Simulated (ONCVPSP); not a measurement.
## Rn (Z = 86) ONCV: all-electron and pseudo phase curves

ONCVPSP 4.0.1 input, shortened (lines: element, Z, core and valence counts, functional; n l f; lmax; l rc ep ncon nbas qcut; lloc lpopt rc5 dvloc0; l nproj debl; icmod fcfact rcfact), LDA (Perdew-Wang 92), scalar-relativistic:

```
  Rn 86.00   10    5  -001012      upf
    1    0    2.00
    2    0    2.00
    2    1    6.00
    3    0    2.00
    3    1    6.00
    3    2   10.00
    4    0    2.00
    4    1    6.00
    4    2   10.00
    4    3   14.00
    5    0    2.00
    5    1    6.00
    5    2   10.00
    6    0    2.00
    6    1    6.00
    2
    0    1.40    0.00    5    8   10.30
    1    1.60    0.00    5    9    7.10
    2    1.35    0.00    3    8   11.00
    2    5    1.35    0.00
    0    2    3.80
    1    3    1.40
    2    0    1.60
    3    3.25    1.60
```

The phase is arctan(r·R′/R) of the radial function R(r), unwrapped; energies in Ha, scanned from -9 to 5 Ha. A pole is an energy at which the radial function vanishes at the test radius. The pseudo phase is shifted by a multiple of π to meet the all-electron one at the reference energy, and phase errors are pseudo minus all-electron; the curves can meet again beyond the range given. Levels narrower than the energy grid can be missing from the lists of poles.

Task: For each channel, where are the poles, and over which energies does the pseudopotential scatter like the atom?

Result:

```json
{"channel": "s", "radius (bohr)": "1.42", "reference energy (Ha)": "-0.81", "poles, all-electron": "-7.15", "poles, pseudo": "-7.15", "unbroken range about the reference energy with phases within 0.05 rad": "the whole range", "phase error 1 Ha above the reference energy (rad)": "-0.001"}
{"channel": "p", "radius (bohr)": "1.62", "reference energy (Ha)": "-0.29", "poles, all-electron": "-4.49", "poles, pseudo": "-4.49", "unbroken range about the reference energy with phases within 0.05 rad": "the whole range", "phase error 1 Ha above the reference energy (rad)": "+0.000"}
{"channel": "d", "radius (bohr)": "1.37", "reference energy (Ha)": "-1.70", "poles, all-electron": "-0.03", "poles, pseudo": "-0.07", "unbroken range about the reference energy with phases within 0.05 rad": "below 2.9", "phase error 1 Ha above the reference energy (rad)": "-0.002"}
```

Phases in the p channel:

```json
{"E (Ha)": "-8.96", "all-electron": "1.370", "pseudo": "1.370"}
{"E (Ha)": "-8.60", "all-electron": "1.362", "pseudo": "1.362"}
{"E (Ha)": "-8.24", "all-electron": "1.353", "pseudo": "1.353"}
{"E (Ha)": "-7.88", "all-electron": "1.343", "pseudo": "1.343"}
{"E (Ha)": "-7.52", "all-electron": "1.331", "pseudo": "1.332"}
{"E (Ha)": "-7.16", "all-electron": "1.317", "pseudo": "1.317"}
{"E (Ha)": "-6.80", "all-electron": "1.299", "pseudo": "1.299"}
{"E (Ha)": "-6.44", "all-electron": "1.274", "pseudo": "1.274"}
{"E (Ha)": "-6.08", "all-electron": "1.237", "pseudo": "1.237"}
{"E (Ha)": "-5.72", "all-electron": "1.172", "pseudo": "1.172"}
{"E (Ha)": "-5.36", "all-electron": "1.006", "pseudo": "1.006"}
{"E (Ha)": "-5.00", "all-electron": "-0.070", "pseudo": "-0.070"}
{"E (Ha)": "-4.64", "all-electron": "-1.454", "pseudo": "-1.454"}
{"E (Ha)": "-4.28", "all-electron": "-1.655", "pseudo": "-1.655"}
{"E (Ha)": "-3.92", "all-electron": "-1.734", "pseudo": "-1.734"}
{"E (Ha)": "-3.56", "all-electron": "-1.785", "pseudo": "-1.785"}
{"E (Ha)": "-3.20", "all-electron": "-1.828", "pseudo": "-1.828"}
{"E (Ha)": "-2.84", "all-electron": "-1.869", "pseudo": "-1.869"}
{"E (Ha)": "-2.48", "all-electron": "-1.914", "pseudo": "-1.914"}
{"E (Ha)": "-2.12", "all-electron": "-1.967", "pseudo": "-1.966"}
{"E (Ha)": "-1.76", "all-electron": "-2.033", "pseudo": "-2.033"}
{"E (Ha)": "-1.40", "all-electron": "-2.122", "pseudo": "-2.122"}
{"E (Ha)": "-1.04", "all-electron": "-2.248", "pseudo": "-2.248"}
{"E (Ha)": "-0.68", "all-electron": "-2.438", "pseudo": "-2.438"}
{"E (Ha)": "-0.32", "all-electron": "-2.732", "pseudo": "-2.732"}
{"E (Ha)": "0.04", "all-electron": "-3.147", "pseudo": "-3.147"}
{"E (Ha)": "0.40", "all-electron": "-3.589", "pseudo": "-3.589"}
{"E (Ha)": "0.76", "all-electron": "-3.925", "pseudo": "-3.925"}
{"E (Ha)": "1.12", "all-electron": "-4.145", "pseudo": "-4.145"}
{"E (Ha)": "1.48", "all-electron": "-4.288", "pseudo": "-4.288"}
{"E (Ha)": "1.84", "all-electron": "-4.385", "pseudo": "-4.385"}
{"E (Ha)": "2.20", "all-electron": "-4.455", "pseudo": "-4.455"}
{"E (Ha)": "2.56", "all-electron": "-4.508", "pseudo": "-4.508"}
{"E (Ha)": "2.92", "all-electron": "-4.550", "pseudo": "-4.550"}
{"E (Ha)": "3.28", "all-electron": "-4.583", "pseudo": "-4.583"}
{"E (Ha)": "3.64", "all-electron": "-4.611", "pseudo": "-4.611"}
{"E (Ha)": "4.00", "all-electron": "-4.635", "pseudo": "-4.635"}
{"E (Ha)": "4.36", "all-electron": "-4.657", "pseudo": "-4.657"}
{"E (Ha)": "4.72", "all-electron": "-4.676", "pseudo": "-4.676"}
```

The ONCVPSP run behind this took 4.7 s of wall time on one thread (processor not recorded).
